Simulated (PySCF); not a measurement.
Members of one series of related molecules.

All values: PBE0/pcSseg-1 (PySCF) at GFN2-xTB geometries, gas phase, one conformer each.

(1) Rank by the lowest Hirshfeld charge on any atom, highest value first.
A. `CC(C)/C(F)=P\CO`
B. `COC(=O)/P=C(/F)C(C)C`
C. `C=C/P=C(\F)C(C)C`
D. `COC/P=C(\F)C(C)C`
E. `[SiH3]C/P=C(\C(C)C)F`

(2) Rank by the lowest IAO charge on any atom, highest value first.
A. `COC(=O)/P=C(/F)C(C)C`
B. `CC(C)/C(F)=P\C[SiH3]`
C. `CC(/C(=P/C=C)F)C`
D. `CC(C)/C(F)=P\CO`

(3) Rank by HOMO–LUMO gap, lowest first.
A. `COC(=O)/P=C(/F)C(C)C`
B. `C/C=C\P=C(\F)C(C)C`
C. `CC(C)/C(F)=P\CO`
D. `CC(C)/C(F)=P/C(F)(F)F`

Results:

(1) C (-0.119 e), D (-0.148 e), E (-0.205 e), A (-0.215 e), B (-0.234 e).

(2) C (-0.418 e), A (-0.452 e), D (-0.539 e), B (-0.727 e).

(3) B (5.00 eV), A (5.25 eV), C (5.41 eV), D (5.63 eV).

All values together:

```
               SMILES                     change    formula  μ (D)  HOMO (eV)  LUMO (eV)  lowest IAO charge (e)  highest IAO charge (e)  lowest Hirshfeld charge (e)  highest Hirshfeld charge (e)
   CC(C)/C(F)=P/N(C)C                     parent   C6H13FNP   0.72      -5.60      -0.62             -0.422 (C)              +0.430 (P)                   -0.122 (C)                    +0.111 (P)
 CC(C)/C(F)=P\C[SiH3]   NMe2 replaced by CH2SiH3  C5H12FPSi   2.68      -6.69      -1.29             -0.727 (C)             +0.605 (Si)                   -0.205 (C)                   +0.309 (Si)
CC(C)/C(F)=P/C(F)(F)F       NMe2 replaced by CF3    C5H7F4P   3.89      -7.63      -2.00             -0.424 (C)              +0.643 (C)                   -0.118 (C)                    +0.200 (C)
      CC(C)/C(F)=P\CO     NMe2 replaced by CH2OH   C5H10FOP   1.79      -6.86      -1.45             -0.539 (O)              +0.352 (H)                   -0.215 (O)                    +0.166 (H)
 COC(=O)/P=C(/F)C(C)C    NMe2 replaced by COOCH3  C6H10FO2P   1.95      -7.24      -1.99             -0.452 (O)              +0.335 (C)                   -0.234 (O)                    +0.151 (C)
   C/C=C\P=C(\F)C(C)C  NMe2 replaced by propenyl    C7H12FP   2.72      -6.44      -1.44             -0.430 (C)              +0.298 (P)                   -0.120 (C)                  +0.051 (P/H)
     C=C/P=C(\F)C(C)C     NMe2 replaced by vinyl    C6H10FP   0.78      -6.58      -1.53             -0.418 (C)              +0.292 (P)                   -0.119 (C)                  +0.051 (P/H)
     COC/P=C(\F)C(C)C   NMe2 replaced by CH2OCH3   C6H12FOP   1.82      -6.88      -1.27             -0.418 (C)              +0.234 (P)                   -0.148 (O)                    +0.053 (H)
```

Conformers: `[CH3:1][CH:2]([CH3:3])/[C:4]([F:5])=[P:6]/[N:7]([CH3:8])[CH3:9]` with C1–C2–C4–F5 171°, C4–P6–N7–C8 -20°; `[CH3:1][CH:2]([CH3:3])/[C:4]([F:5])=[P:6]\[CH2:7][SiH3:8]` with C1–C2–C4–F5 64°, C4–P6–C7–Si8 -83°; `[CH3:1][CH:2]([CH3:3])/[C:4]([F:5])=[P:6]/[C:7]([F:8])([F:9])[F:10]` with C1–C2–C4–F5 68°; `[CH3:1][CH:2]([CH3:3])/[C:4]([F:5])=[P:6]\[CH2:7][OH:8]` with C1–C2–C4–F5 64°, C4–P6–C7–O8 60°, P6–C7–O8–H 66°; `[CH3:1][O:2][C:3](=[O:4])/[P:5]=[C:6](/[F:7])[CH:8]([CH3:9])[CH3:10]` with C1–O2–C3–O4 0°, O2–C3–P5–C6 180°, P5–C6–C8–C9 -119°; `[CH3:1]/[CH:2]=[CH:3]\[P:4]=[C:5](\[F:6])[CH:7]([CH3:8])[CH3:9]` with C2–C3–P4–C5 149°, P4–C5–C7–C8 -111°; `[CH2:1]=[CH:2]/[P:3]=[C:4](\[F:5])[CH:6]([CH3:7])[CH3:8]` with C1–C2–P3–C4 180°, P3–C4–C6–C7 119°; `[CH3:1][O:2][CH2:3]/[P:4]=[C:5](\[F:6])[CH:7]([CH3:8])[CH3:9]` with C1–O2–C3–P4 -69°, O2–C3–P4–C5 -178°, P4–C5–C7–C8 121°.

Q: Give the shifts from the parent, `CC(C)/C(F)=P/N(C)C`.

A: 
| SMILES | change in μ (D) | change in HOMO (eV) | change in LUMO (eV) |
| --- | --- | --- | --- |
| CC(C)/C(F)=P\C[SiH3] | +1.96 | -1.09 | -0.67 |
| CC(C)/C(F)=P/C(F)(F)F | +3.17 | -2.03 | -1.38 |
| CC(C)/C(F)=P\CO | +1.07 | -1.26 | -0.83 |
| COC(=O)/P=C(/F)C(C)C | +1.23 | -1.64 | -1.37 |
| C/C=C\P=C(\F)C(C)C | +2.00 | -0.84 | -0.82 |
| C=C/P=C(\F)C(C)C | +0.06 | -0.98 | -0.91 |
| COC/P=C(\F)C(C)C | +1.10 | -1.28 | -0.65 |

Run times: 8 timed runs behind this (PBE0/pcSseg-1 NMR shielding; inputs of 17 to 22 atoms) took 29 s to 3.6 min of wall time each (median 43 s), on one thread of various Arm Neoverse and Intel Xeon processors (where recorded). Some hosts were shared with other jobs, which can slow a run.
